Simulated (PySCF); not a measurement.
BFH4O2Si. Atoms are numbered in the order given.

```xyz
9

B     -0.0482    -0.9630     0.0000
F     -0.8178    -2.0574     0.0000
O      1.3059    -1.0845     0.0000
H      1.6081    -2.0011     0.0000
O     -0.6382     0.2518     0.0000
Si     0.0087     1.8020     0.0000
H      0.8367     2.0134    -1.2189
H      0.8367     2.0134     1.2189
H     -1.1423     2.7402     0.0000
```
Charge 0, spin multiplicity 1.

Geometry: B3LYP-D3(BJ)/def2-SVP. The structure was generated by enumeration, and PubChem lists no compound with its InChIKey, so it may never have been made. Other conformers were not sampled.

These are PBE0/def2-TZVP in PySCF values and carry that method's errors.

ESP charges are fitted to the potential on shells at 1.4 to 2.0 van der Waals radii. Atomic charges (e):

```tsv
atom	meta-Löwdin	Mulliken	IAO	Löwdin	ESP fit
B1	0.67	0.45	0.74	-1.12	0.81
F2	-0.32	-0.25	-0.35	0.31	-0.35
O3	-0.54	-0.42	-0.58	0.19	-0.68
H4	0.37	0.34	0.38	0.22	0.43
O5	-0.62	-0.35	-0.67	0.26	-0.41
Si6	0.75	0.31	0.88	0.25	0.36
H7	-0.10	-0.02	-0.14	-0.04	-0.05
H8	-0.10	-0.02	-0.14	-0.04	-0.05
H9	-0.10	-0.02	-0.13	-0.04	-0.05
```

Computed Mayer and Wiberg (Löwdin basis) orders of the bonds:
| bond | Mayer | Wiberg |
|---|---|---|
| B1–F2 | 1.16 | 2.04 |
| B1–O3 | 1.32 | 2.00 |
| O3–H4 | 0.87 | 0.94 |
| B1–O5 | 1.27 | 1.89 |
| O5–Si6 | 1.08 | 1.39 |
| Si6–H7 | 0.95 | 0.96 |
| Si6–H8 | 0.95 | 0.96 |
| Si6–H9 | 0.96 | 0.97 |
